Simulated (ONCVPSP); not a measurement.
LDA (Perdew-Wang 92) ONCV dataset for Fr, fully relativistic all-electron reference.

* Element: francium
* Generator: ONCVPSP 4.0.1
* Type: optimised norm-conserving Vanderbilt (ONCV)
* Functional: LDA (Perdew-Wang 92)
* Relativity: fully relativistic
* Frozen core: [Xe] 4f14 5d10 6s2
* Valence charge: 7
* Reference configuration: 6p6 7s1
* Partial waves: 7s: rc 3.70 bohr, ncon 4, nbas 7, qcut 1.5 1/bohr, 2 projectors, debl 3.2 Ha; 6p: rc 2.65 bohr, ncon 4, nbas 8, qcut 5.9 1/bohr, 2 projectors, debl 0.8 Ha; d scattering state at 0.32 Ha: rc 3.25 bohr, ncon 4, nbas 9, qcut 3.5 1/bohr, 2 projectors, debl 3.3 Ha
* Local potential: polynomial inside 1.95 bohr (lpopt 4, dvloc0 0 Ha)
* Core correction: Teter function, fcfact 4.5, rcfact 1.2

Open shells are filled in proportion to 2j + 1.

In the d channel the program set the typed energies aside and used 0.050, 3.350 Ha (j = l + 1/2; the other j can differ).

All-electron outer shells of the reference configuration (LDA (PZ), scalar-relativistic, ld1.x):

```json
{"shell": "6p", "level (eV)": "-12.34", "outermost node (bohr)": "1.01", "outermost maximum (bohr)": "1.93"}
{"shell": "7s", "level (eV)": "-2.34", "outermost node (bohr)": "2.12", "outermost maximum (bohr)": "4.52"}
```

Results:

- Cutoffs needed: 9.3 Ha and 12 Ha (the cutoffs (Ha) at which the residual kinetic energy of the hardest occupied pseudo-wave falls to 1 and 0.1 mHa per electron)
- Ghost test: no bound ghost flagged; GHOST(+) flagged for s at 1.17 eV, s at 94.6 eV
- Configuration tests: 4 of 4 tests not solved or not reliable
- rms error of d²Exc/dni dnj: 6.62 mHa without and 4.38 mHa with the model core

Generation and tests took about 10 s on one core of a shared server CPU.
